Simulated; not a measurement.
Results of a calculation; reference values are marked as such.
Kinetic energies: the exact non-interacting value of the Kohn-Sham orbitals and orbital-free approximations, as 100 (|E| - |E exact|)/|E exact|, negative where the magnitude is too small. Species: Pd39+ [He] 2s2 2p3; Ra2+ [Rn]; Al+ [Ne] 3s2; In+ [Kr] 4d10 5s2. Code: a radial shooting solver on a logarithmic mesh with Libxc functionals. Model: non-relativistic Kohn-Sham, PBE, spin-polarised, spherical densities, point nucleus. Every spin shell is full or empty, so the densities are truly spherical. Functionals are evaluated on that one density, not self-consistently.

| functional | Pd39+ | Ra2+ | Al+ | In+ |
|---|---|---|---|---|
| exact (hartree) | 3242.66 | 23092.8 | 241.635 | 5739.59 |
| Thomas-Fermi | -7.95 | -4.46 | -7.72 | -5.32 |
| von Weizsacker | -32.37 | -65.72 | -35.21 | -58.17 |
| TF + vW | +59.68 | +29.82 | +57.07 | +36.52 |
| TF + vW/5 | +5.58 | +2.40 | +5.24 | +3.05 |
| LC94 | -0.03 | +0.04 | +0.13 | +0.08 |
| APBEK | +0.02 | +0.06 | +0.27 | +0.13 |
| revAPBEK | +0.50 | +0.19 | +0.67 | +0.31 |
| Thakkar | -0.19 | -0.79 | -0.01 | -0.55 |
| Pearson | -2.53 | -0.79 | -1.84 | -0.91 |
| LKT | +36.23 | +15.36 | +33.19 | +19.34 |

Time and hardware: 4 timed runs behind this took 0.07 to 0.25 s of wall time each, on one thread (processor not recorded).
